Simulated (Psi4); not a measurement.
F2OS, charge +1, doublet, geometry from GFN2-xTB (a state made from the parent by changing its charge; the spin is typed, not shown lowest). Base run: B3LYP/def2-SVP (Psi4 1.11).

Geometry (Å):
```xyz
4

O      1.4128    -0.1527    -0.3285
S      0.1753    -0.0061     0.3289
F     -0.6646     1.2638    -0.1876
F     -0.9029    -1.1171    -0.1051
```
Charge +1, spin multiplicity 2.
Orbitals are unrestricted.
All else is at Psi4's defaults (density fitting).
Base energy -672.26553 Eh.

Variants of this job, named by their change:

```
change                        ΔE vs base (eV)       <S^2>  SCF cycles
----------------------------  ---------------  ----------  ----------
base                                     0.00       0.758          10
charge = 1; multiplicity = 6            15.82       8.763          16
charge = 1; multiplicity = 4             7.15       3.760          12
charge = 2; multiplicity = 1       (withheld)       0.000          10
charge = 3; multiplicity = 2            53.53       0.950          19
charge = 2; multiplicity = 3       (withheld)  (withheld)          13
charge = 0; multiplicity = 1           -12.02       0.000           9
```

Complete the blanks.


- charge = 2; multiplicity = 1, ΔE vs base (eV): 21.96
- charge = 2; multiplicity = 3, ΔE vs base (eV): 22.63
- charge = 2; multiplicity = 3, <S^2>: 2.023

Open shells are given as the SCF converged; they aren't shown to be the lowest states, and a large step between rows can be another state.

All states are at the same geometry, so the differences are vertical. Another spin state of an ion may lie lower. Anions depend strongly on diffuse functions, and one that lies above the neutral species isn't bound at this level. A row whose <S^2> is well above S(S+1) is a mixture of spin states.
